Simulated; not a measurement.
Reactions of C2H5CdCl, SMILES `C[CH2][Cd][Cl]`.

Gas-phase electronic energies from the program, PBE0-D4/def2-TZVP geometries. CCSD(T)/CBS is the MP2 limit (def2-TZVPP, def2-QZVPP) plus CCSD(T) − MP2 in def2-TZVPP, frozen cores. This one scheme is used for every species. DFT in def2-TZVPP. B3LYP here is the variant with VWN-RPA as its local correlation; programs differ in this. Elements past krypton have def2 core potentials. For Br, Cd, Ge, Te outer-core shells are correlated without core-valence functions, which leaves a few kJ/mol of doubt a bond. Scalar relativity is left out up to krypton. One conformer a species, not always the lowest.

| reaction | CCSD(T)/CBS(def2) (kJ/mol) |
| --- | --- |
| `C[CH2][Cd][Cl]` + `[OH][AlH][Cl]` → `[Cl][Cd][Cl]` + `C[CH2][AlH][OH]` | 48 |
| `C[CH2][Cd][Cl]` + `OC[TeH]` → `C[CH2][Cd][OH]` + `ClC[TeH]` | 103 |
| `C[CH2][Cd][Cl]` + `O[SiH3]` → `[SiH3][O][Cd][Cl]` + `CC` | ? |
| `C[CH2][Cd][Cl]` + CH₃OH → `C[O][Cd][Cl]` + `CC` | ? |
| `C[CH2][Cd][Cl]` + `O=CCCBr` → `[Cl][Cd][Br]` + `CCCCC=O` | -178 |
| `C[CH2][Cd][Cl]` + H₂ → `[CH3][Cd][Cl]` + CH₄ | -85 |
| `C[CH2][Cd][Cl]` + `N#CCF` → `[F][Cd][Cl]` + `CCCC#N` | ? |
| `C[CH2][Cd][Cl]` + H₂S → `[SH][Cd][Cl]` + `CC` | -112 |
| `C[CH2][Cd][Cl]` + `O[SiH](Cl)[GeH3]` → `CO[SiH](Cl)[GeH3]` + `[CH3][Cd][Cl]` | 44 |
| `C[CH2][Cd][Cl]` + `NB(S)S` → `[NH2][Cd][Cl]` + `CCB(S)S` | 81 |

Q: Fill in the missing values. (Estimate.)

A: The calculation gave: `C[CH2][Cd][Cl]` + `O[SiH3]` → `[SiH3][O][Cd][Cl]` + `CC`: -43.9 kJ/mol; `C[CH2][Cd][Cl]` + CH₃OH → `C[O][Cd][Cl]` + `CC`: -13.4 kJ/mol; `C[CH2][Cd][Cl]` + `N#CCF` → `[F][Cd][Cl]` + `CCCC#N`: -130.7 kJ/mol.

Largest T1 diagnostic: 0.016, for `C[O][Cd][Cl]`.

Wall-clock times of runs on species here (2 to 16 atoms): PBE0-D4/def2-TZVPP single point (28 runs), 0.05 to 13 s each on 2 to 4 threads, plus one NVIDIA H100 GPU for one of the runs; PBE0-D4/def2-TZVP vibrational analysis (24 runs), 0.15 s to 3.5 min each on 2 to 4 threads. They ran on various AMD EPYC and Arm Neoverse processors (where recorded). Some hosts and some GPUs were shared, and the program was a development build.
